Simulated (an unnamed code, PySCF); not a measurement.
C₄H₁₀BrClSi, singlet, at a GFN2-xTB geometry. Base run: CASSCF(4,5)/STO-3G (PySCF).

Here is a job for PySCF.
```python
from pyscf import gto, scf, mcscf
import numpy

mol = gto.Mole()
mol.atom = '''
    C     2.57447970   -1.19295335   -0.09984815
    C     1.16534702   -1.58252026   -0.54194996
    Si   -0.04577318   -0.11282506   -0.56528833
    Cl    0.67660102    1.39130476   -1.72596622
    Br   -0.18020864    0.62174928    1.53960079
    C    -1.81620170   -0.55620281   -1.10117585
    C    -2.46040068   -1.64595528   -0.24832501
    H     2.99327630   -0.44062867   -0.76472805
    H     3.23014543   -2.06101255   -0.11135204
    H     2.56539550   -0.78887862    0.91050699
    H     0.78789563   -2.35760028    0.12780025
    H     1.21316879   -2.02727700   -1.53765910
    H    -2.43731243    0.34126820   -1.05718189
    H    -1.80945683   -0.87381632   -2.14515400
    H    -1.90252561   -2.57675185   -0.32264801
    H    -2.49488053   -1.34952916    0.79788643
    H    -3.47914298   -1.83383827   -0.58024217
'''
mol.basis = 'sto-3g'
mol.verbose = 4
mol.build()

mf = scf.RHF(mol)
mf.kernel()
mc = mcscf.CASSCF(mf, 5, 4)
mc.fix_spin_(ss=0.0)
mc.kernel()
occ = numpy.linalg.eigvalsh(mc.fcisolver.make_rdm1(mc.ci, mc.ncas, mc.nelecas))[::-1]
ss = mc.fcisolver.spin_square(mc.ci, mc.ncas, mc.nelecas)[0]
print('natural occupations', occ.round(4), ' <S^2>', round(ss, 4))
```

Programs used: unnamed code, PySCF; a row that names a program was run with it.

The base run was repeated with changes; each row names its change, and settings that it needs were set with it.

| change | ΔE vs base (kcal/mol) | natural occupations | <S^2> of the state |
|---|---|---|---|
| base | 0.000 | 1.98 1.98 0.02 0.02 0.00 | 0.00 |
| fix_spin_ = off | 0.000 | 1.98 1.98 0.02 0.02 0.00 | 0.00 |
| conv_tol = 1e-5 | 0.001 | 1.98 1.98 0.02 0.02 0.00 | 0.00 |
| correction = SC-NEVPT2 | -148.8 | 1.98 1.98 0.02 0.02 0.00 | 0.00 |
| code = unnamed; correction = SC-NEVPT2, all electrons | (withheld) | - | - |
| active space = 8 electrons, 9 orbitals | -22.95 | 1.98 1.98 1.98 1.97 0.03 0.02 0.02 0.02 0.00 | 0.00 |
| orbitals = fixed (CASCI) | (withheld) | (withheld) | 0.00 |
| active space = 2 electrons, 4 orbitals | 6.28 | 1.98 0.02 0.00 0.00 | 0.00 |
| active space = 6 electrons, 6 orbitals | -5.91 | 1.99 1.98 1.98 0.03 0.02 0.01 | 0.00 |
| code = unnamed | -5.30 | - | - |
| state_average = 2 states | (withheld) | - | - |

Task: Complete the blanks.

Result: 
- code = unnamed; correction = SC-NEVPT2, all electrons, ΔE vs base (kcal/mol): -150.6
- orbitals = fixed (CASCI), ΔE vs base (kcal/mol): 15.00
- orbitals = fixed (CASCI), natural occupations: 2.00 2.00 0.00 0.00 0.00
- state_average = 2 states, ΔE vs base (kcal/mol): 9.68

Active orbitals are taken around the Fermi level unless the row says otherwise; CASSCF can end in different local minima, and two programs can end on different orbitals. State-averaged rows give the lowest state.
